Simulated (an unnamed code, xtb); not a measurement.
# CH8NSi2+: which of two isomers lies lower

Structure a: `C[Si](=[NH2+])[SiH3]`, a singlet. Structure b: `C/[SiH]=[NH+]/[SiH3]`, a singlet. Both are isolated ions in the gas phase, relaxed with B3LYP-D3(BJ)/def2-SVP.

a (Å):

```xyz
12

C    -1.1402   -2.2904    0.6172
N     0.4439   -0.0165   -0.4807
Si   -0.9052   -0.4749    0.3917
Si   -2.3117    1.2455    1.2076
H    -0.3450   -2.8800    0.1367
H    -2.1169   -2.5906    0.1989
H    -1.1656   -2.5275    1.6953
H     0.6885    0.9541   -0.6762
H     1.1191   -0.6696   -0.8802
H    -3.6306    0.9898    0.5769
H    -2.3265    1.0590    2.6799
H    -1.6732    2.5104    0.7697
```

b (Å):

```xyz
12

C    -0.4112   -2.7013    0.3771
N    -1.1988    0.1910    1.0485
Si   -1.0361   -1.0344   -0.0589
Si   -1.7969    1.9051    0.8133
H     0.4846   -2.9251   -0.2294
H    -1.1743   -3.4565    0.1171
H    -0.1601   -2.7891    1.4445
H    -1.4351   -0.6785   -1.4320
H    -0.9283   -0.0279    2.0124
H    -2.1229    1.9656   -0.6307
H    -2.9823    2.0603    1.6859
H    -0.6796    2.7972    1.1965
```

Energies in hartree; the thermal terms are from B3LYP-D3(BJ)/def2-SVP harmonic frequencies (ideal gas, rigid rotor, one conformer each, 298.15 K, 1 atm) and include the zero-point energy:

```
                              a           b
E, CCSD(T)/def2-SVP  −674.952368  −674.961908
    E, MP2/def2-SVP  −674.876228  −674.888326
  E, MP2/def2-TZVPP  −675.314667  −675.326506
  zero-point energy     0.088509     0.087121
       H(298 K) − E     0.097404     0.095454
       G(298 K) − E     0.055985     0.055879
```

Correct the CCSD(T) difference for the basis set by the MP2 change, then work out ΔE, ΔE₀, ΔH and ΔG for a → b in kcal/mol (1 Eh = 627.51 kcal/mol) and the equilibrium ratio [b]/[a].

1. Differences b − a: CCSD(T) −0.009540, MP2 in the small set −0.012098, MP2 in the large set −0.011839 Eh.
2. ΔE = −0.009540 + (−0.011839 − (−0.012098)) = −0.009281 Eh = −5.82 kcal/mol.
3. ΔE₀ = ΔE + ΔZPE = −0.009281 + (−0.001388) Eh = −6.69 kcal/mol.
4. ΔH = ΔE + (−0.001950) Eh = −7.05 kcal/mol.
5. ΔG = ΔE + (−0.000106) Eh = −5.89 kcal/mol, so ΔS = (ΔH − ΔG)/T = −16.2 J/(mol K).
6. kT = 0.9442 mEh, so K = [b]/[a] = exp(−ΔG/kT) = exp(+9.94) ≈ 2.1 × 10^4.

Structure b is favoured at this temperature. An error of 1 kcal/mol in ΔG would change K by a factor of 5.4. Mirror images and further conformers aren't counted.

As drawn, b has 1 N–Si, 1 Si–H in place of 1 Si–Si, 1 N–H.

Other levels gave ΔE = −18.7 (GFN2-xTB); −2.1 (HF/STO-3G, GFN2-xTB geometries); −3.6 (r2SCAN-D4/def2-SVP, GFN2-xTB geometries); −4.0 (B3LYP-D3(BJ)/def2-SVP); −8.5 (HF/def2-SVP); −7.6 (MP2/def2-SVP); −6.0 (CCSD(T)/def2-SVP) kcal/mol. The correlated steps freeze 12 core orbitals. Programs: unnamed code, xtb 6.7.1.

Wall time of the runs with 12 atoms in the input: unnamed code (12 runs), 0.14 s to 2 min each. They ran on 2 threads of Arm Neoverse V1. Each time covers all that its run computed. The hosts were shared with other jobs. The unnamed code was a development build.
